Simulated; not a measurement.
At, configuration [Hg] 6p4 7s1 (not the ground configuration).

All-electron calculation, scalar-relativistic Kohn-Sham, r2SCAN, spin-polarised, spherical densities, finite nucleus; open shells are filled with parallel spins first (spin-orbit coupling, left out, can overturn this in heavy ions); meta-GGA in the generalised Kohn-Sham scheme; Fermi nuclear charge, rms radius 5.5391 fm. Program: a radial shooting solver on a logarithmic mesh with Libxc functionals.

Energy parts (hartree):
part                       energy
total                 -22862.4371
kinetic                26102.5263
electron-nucleus      -57259.3696
Hartree                 8705.9296
exchange-correlation    -411.5233

Orbitals (lengths in bohr, moments of r in powers of bohr):
[
 {"orbital": "1s up", "occ.": "1", "eigenvalue (hartree)": "-3527.058", "<1/r>": "107.2"},
 {"orbital": "1s down", "occ.": "1", "eigenvalue (hartree)": "-3527.056", "<1/r>": "107.2"},
 {"orbital": "2s up", "occ.": "1", "eigenvalue (hartree)": "-640.7459", "<1/r>": "25.23"},
 {"orbital": "2s down", "occ.": "1", "eigenvalue (hartree)": "-640.7456", "<1/r>": "25.23"},
 {"orbital": "2p up", "occ.": "3", "eigenvalue (hartree)": "-545.0425", "<1/r>": "21.86"},
 {"orbital": "2p down", "occ.": "3", "eigenvalue (hartree)": "-545.0413", "<1/r>": "21.86"},
 {"orbital": "3s up", "occ.": "1", "eigenvalue (hartree)": "-156.9211", "<1/r>": "9.353"},
 {"orbital": "3s down", "occ.": "1", "eigenvalue (hartree)": "-156.9204", "<1/r>": "9.353"},
 {"orbital": "3p up", "occ.": "3", "eigenvalue (hartree)": "-129.6584", "<1/r>": "8.381"},
 {"orbital": "3p down", "occ.": "3", "eigenvalue (hartree)": "-129.6573", "<1/r>": "8.381"},
 {"orbital": "3d up", "occ.": "5", "eigenvalue (hartree)": "-103.0244", "<1/r>": "7.832"},
 {"orbital": "3d down", "occ.": "5", "eigenvalue (hartree)": "-103.0234", "<1/r>": "7.832"},
 {"orbital": "4s up", "occ.": "1", "eigenvalue (hartree)": "-37.35559", "<1/r>": "4.038"},
 {"orbital": "4s down", "occ.": "1", "eigenvalue (hartree)": "-37.35341", "<1/r>": "4.038"},
 {"orbital": "4p up", "occ.": "3", "eigenvalue (hartree)": "-28.39087", "<1/r>": "3.615"},
 {"orbital": "4p down", "occ.": "3", "eigenvalue (hartree)": "-28.38866", "<1/r>": "3.615"},
 {"orbital": "4d up", "occ.": "5", "eigenvalue (hartree)": "-18.34554", "<1/r>": "3.255"},
 {"orbital": "4d down", "occ.": "5", "eigenvalue (hartree)": "-18.34300", "<1/r>": "3.256"},
 {"orbital": "4f up", "occ.": "7", "eigenvalue (hartree)": "-7.37643", "<1/r>": "2.881"},
 {"orbital": "4f down", "occ.": "7", "eigenvalue (hartree)": "-7.37355", "<1/r>": "2.882"},
 {"orbital": "5s up", "occ.": "1", "eigenvalue (hartree)": "-7.12781", "<1/r>": "1.733"},
 {"orbital": "5s down", "occ.": "1", "eigenvalue (hartree)": "-7.12141", "<1/r>": "1.732"},
 {"orbital": "5p up", "occ.": "3", "eigenvalue (hartree)": "-4.54586", "<1/r>": "1.495"},
 {"orbital": "5p down", "occ.": "3", "eigenvalue (hartree)": "-4.54164", "<1/r>": "1.494"},
 {"orbital": "5d up", "occ.": "5", "eigenvalue (hartree)": "-1.64549", "<1/r>": "1.169"},
 {"orbital": "5d down", "occ.": "5", "eigenvalue (hartree)": "-1.63631", "<1/r>": "1.175"},
 {"orbital": "6s up", "occ.": "1", "eigenvalue (hartree)": "-0.89315", "<1/r>": "0.6636"},
 {"orbital": "6s down", "occ.": "1", "eigenvalue (hartree)": "-0.82982", "<1/r>": "0.6734"},
 {"orbital": "6p up", "occ.": "3", "eigenvalue (hartree)": "-0.39399", "<1/r>": "0.5083"},
 {"orbital": "6p down", "occ.": "1", "eigenvalue (hartree)": "-0.32380", "<1/r>": "0.5074"},
 {"orbital": "7s up", "occ.": "1", "eigenvalue (hartree)": "-0.08368", "<1/r>": "0.2129"}
]

The highest occupied level is 7s up at -2.277 eV. The spin density at the nucleus is 26.29 e/bohr^3 (1s -1.24, 2s 0.76, 3s 0.98, 4s 0.88, 5s 4.15, 6s -22.22, 7s 42.98). The electron density at the nucleus is 3.805e+06 e/bohr^3 (large components only). Summed over all electrons, <r^2> = 103.5 bohr^2, which gives a Langevin (diamagnetic) susceptibility term of -81.9 x 10^-6 cm^3/mol.

The run behind this needed 0.29 s of wall time on one thread (processor not recorded).
